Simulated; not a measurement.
The same ligand exchange along the group B, Al, Ga.

Gas-phase electronic energies from the program, PBE0-D4/def2-TZVP geometries. CBS: MP2 limit from def2 TZ/QZ plus the TZ coupled-cluster correction, frozen cores. DFT in def2-TZVPP. For Ga, Se outer-core shells are correlated without core-valence functions, which leaves a few kJ/mol of doubt a bond. Scalar relativity is left out up to krypton. One conformer a species, not always the lowest.

| reaction | CCSD(T)/CBS(def2) (kJ/mol) |
| --- | --- |
| `C[Se]BF` + H₂Se → `FB[SeH]` + `C[SeH]` | ? |
| `C[Se][AlH][F]` + H₂Se → `[F][AlH][SeH]` + `C[SeH]` | -5 |
| `C[Se][GaH][F]` + H₂Se → `[F][GaH][SeH]` + `C[SeH]` | 2 |

(1) Fill in the missing values. (An estimate is asked.)

Largest T1 diagnostic: 0.012, for `[F][GaH][SeH]`.

Answers

(1) The calculation gave: `C[Se]BF` + H₂Se → `FB[SeH]` + `C[SeH]`: +4.2 kJ/mol.

Wall times of runs on species here: PBE0-D4/def2-TZVP vibrational analysis (8 runs), 4.5 s to 2.2 min each. They ran on 2 to 4 threads of AMD EPYC 7R13 (where recorded). Some shared hosts; development build.
